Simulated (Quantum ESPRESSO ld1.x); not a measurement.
Es III, configuration [Hg] 5f11 6p5 6d1 (not the ground configuration). Method: Dirac Kohn-Sham, HCTH/120, spin-unpolarised, spherical densities, point nucleus; open shells fill j = l - 1/2 first; computed with ld1.x of Quantum ESPRESSO 7.5. Some entries of the table are withheld. Estimate them.

orbital  occ.  eigenvalue (eV)  <r> (bohr)
1s1/2       2          -138955     0.01217
2s1/2       2         -26732.4     0.05021
2p1/2       2         -25826.1     0.04023
2p3/2       4         -20270.8     0.05148
3s1/2       2         -6917.20      0.1313
3p1/2       2         -6507.75      0.1228
3p3/2       4         -5202.23      0.1429
3d3/2       4         -4578.96      0.1227
3d5/2       6         -4326.16      0.1284
4s1/2       2              (1)      0.2834
4p1/2       2         -1659.85      0.2806
4p3/2       4         -1306.45      0.3191
4d3/2       4         -1015.33         (2)
4d5/2       6         -952.227         (3)
4f5/2       6         -567.904      0.3070
4f7/2       8         -550.453      0.3123
5s1/2       2         -435.436      0.5773
5p1/2       2         -358.594      0.5955
5p3/2       4         -267.698      0.6769
5d3/2       4         -156.658      0.7415
5d5/2       6         -143.188      0.7694
6s1/2       2         -75.0735       1.272
6p1/2       2         -52.2703       1.414
6p3/2       3         -37.9780       1.675
5f5/2       6         -22.6856         (4)
5f7/2       5         -20.8353         (5)
6d3/2       1         -14.8202       2.515
6d5/2       0         -13.9581       2.654

Answer. 
(1) 4s1/2 eigenvalue (eV): -1847.74
(2) 4d3/2 <r> (bohr): 0.3129
(3) 4d5/2 <r> (bohr): 0.3240
(4) 5f5/2 <r> (bohr): 1.104
(5) 5f7/2 <r> (bohr): 1.141

Time and hardware: the calculation behind this needed 1.6 s of wall time on one thread (processor not recorded).
